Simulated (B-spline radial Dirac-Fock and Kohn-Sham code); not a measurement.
**At³¹⁺: L3-M45M45 lines in intermediate coupling**

System: At³¹⁺ in the configuration 1s2 2s2 2p6 3s2 3p6 3d10 4s2 4p6 4d10 4f8.

Input file task.json (cfg lists n, l and occupation; rrms is the nuclear radius in fm):

```json
{"items": [{
  "Z": 85,
  "q": 31,
  "cfg": [[1, 0, 2], [2, 0, 2], [2, 1, 6], [3, 0, 2], [3, 1, 6], [3, 2, 10], [4, 0, 2], [4, 1, 6], [4, 2, 10], [4, 3, 8]],
  "A": 210,
  "rrms": 5.5391,
  "do": ["binding", "quiet", "double"]
}]}
```

Run with: `python xray_run.py task.json out`

Model: Dirac-Fock energy differences between relaxed states, corrected for Breit and QED terms. Program: a B-spline atomic structure program. The two-hole levels come from diagonalising the Coulomb interaction among the jj configurations; intensities are independent-particle Coulomb rates. Kinetic energies are from the vacuum level. The model has no electron correlation. Open outer shells are spectators and are not coupled to the holes.

| kinetic energy (eV) | J | leading jj holes (weight) | leading LS term (weight) | intensity (%) |
| --- | --- | --- | --- | --- |
| 7206.1 | 0 | M4M4 (0.99) | ³P0 (0.53) | 0.5 |
| 7234.0 | 2 | M4M4 (1.00) | ³F2 (0.62) | 2.7 |
| 7345.4 | 4 | M4M5 (1.00) | ¹G4 (0.85) | 47.6 |
| 7346.6 | 1 | M4M5 (1.00) | ³P1 (1.00) | 0.5 |
| 7351.9 | 2 | M4M5 (1.00) | ³P2 (0.51) | 6.0 |
| 7363.1 | 3 | M4M5 (1.00) | ³F3 (1.00) | 7.9 |
| 7449.4 | 0 | M5M5 (0.99) | ¹S0 (0.53) | 1.5 |
| 7472.8 | 2 | M5M5 (1.00) | ¹D2 (0.49) | 8.1 |
| 7482.8 | 4 | M5M5 (1.00) | ³F4 (0.85) | 25.1 |

The strongest line, by its leading LS label ¹G4, lies at 7345.4 eV. The mean weight of the leading component is 1.00 in jj and 0.71 in LS coupling, so jj labels describe these levels better.

Values without a named source are computed, but for edge energies of neutral atoms, which are taken from tables.
